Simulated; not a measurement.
`C[Se]BF` + HCl → `C[Se]BCl` + H–F at 400 K and 1 bar (ligand exchange at a B–F bond).

Isolated molecules relaxed with PBE0-D4/def2-TZVP; ΔE leaves out vibrations. CBS: MP2 limit from def2 TZ/QZ plus the TZ coupled-cluster correction, frozen cores. This one scheme is used for every species. For Se outer-core shells are correlated without core-valence functions, which leaves a few kJ/mol of doubt a bond. Scalar relativity is left out up to krypton. Each species was taken in one conformer, which may not be the lowest.

```json
{"species": "`C[Se]BF`", "CCSD(T)/CBS energy (Eh)": "-2565.82397", "H − E (kJ/mol)": "166.7", "S (J/(mol·K))": "350.0"}
{"species": "HCl", "CCSD(T)/CBS energy (Eh)": "-460.38127", "H − E (kJ/mol)": "29.6", "S (J/(mol·K))": "195.4"}
{"species": "`C[Se]BCl`", "CCSD(T)/CBS energy (Eh)": "-2925.79549", "H − E (kJ/mol)": "163.9", "S (J/(mol·K))": "364.2"}
{"species": "H–F", "CCSD(T)/CBS energy (Eh)": "-100.39570", "H − E (kJ/mol)": "36.5", "S (J/(mol·K))": "182.2"}
```

H − E and S are ideal-gas, rigid-rotor, harmonic terms from PBE0-D4/def2-TZVP, for one conformer and one mirror image of each species. 1 Eh = 2625.50 kJ/mol, R = 8.31446 J/(mol·K).

By hand: ΔE, ΔH, ΔS and ΔG.

ΔE = (-2925.79549) + (-100.39570) − (-2565.82397) − (-460.38127) = 0.01405 Eh = 36.9 kJ/mol. Δ(H − E) = 163.9 + 36.5 − 166.7 − 29.6 = 4.1, so ΔH = 41.0 kJ/mol. ΔS = 364.2 + 182.2 − 350.0 − 195.4 = 1.0 J/(mol·K). ΔG = 41.0 − 400 × (1.0)/1000 = 40.6 kJ/mol.

By hand: the equilibrium constant, and the temperature at which ΔG would vanish if ΔH and ΔS stayed fixed.

log₁₀ K = −ΔG/(RT ln 10) = -5.3. ΔG = 0 at ΔH/ΔS = 41000 K, far beyond where these terms or the molecules hold.

The number of gas molecules stays the same, so ΔS is small and ΔH decides. A doubt of 5 kJ/mol in ΔE shifts log₁₀ K by 0.7 here. Other conformers and mirror images would add mixing entropy, several J/(mol·K) or more a flexible species. These are equilibria of isolated gas molecules and say nothing of rates. Largest T1 diagnostic: 0.012 (customary marks: 0.02 for closed shells, 0.045 for open ones).

Wall-clock times of runs on species here (2 to 8 atoms): PBE0-D4/def2-TZVP relaxation (4 runs), 0.65 to 76 s each; PBE0-D4/def2-TZVP vibrational analysis (4 runs), 1.2 to 93 s each. They ran on 2 to 4 threads of Arm Neoverse V1 (where recorded). Some hosts were shared, so the times are rough. The program was a development build.
